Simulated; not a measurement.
Lr II, configuration [Rn] 5f14 7s2 (the NIST ground configuration). Method: scalar-relativistic Kohn-Sham, MS2 meta-GGA, spin-polarised, spherical densities, finite nucleus; meta-GGA in the generalised Kohn-Sham scheme; Fermi nuclear charge, rms radius 5.95 fm (estimated from 0.836 A^(1/3) + 0.57 fm); computed with a radial shooting solver on a logarithmic mesh with Libxc functionals.

Unscreened Slater integrals over Kohn-Sham orbitals (cm^-1). They are taken over the spin-up orbitals.

integral,value
"F0(7s,7s)",62199
"F0(7s,5f)",79096
"G3(7s,5f)",3879.0
"F0(7s,6p)",76078
"G1(7s,6p)",8371.2
"F0(5f,5f)",202560
"F2(5f,5f)",100160
"F4(5f,5f)",65428
"F6(5f,5f)",48080
"F0(5f,6p)",151700
"F2(5f,6p)",63759
"G2(5f,6p)",38849
"G4(5f,6p)",28931
"F0(6p,6p)",131530
"F2(6p,6p)",71779

Time and hardware: the calculation behind this needed 0.43 s of wall time on one thread (processor not recorded).
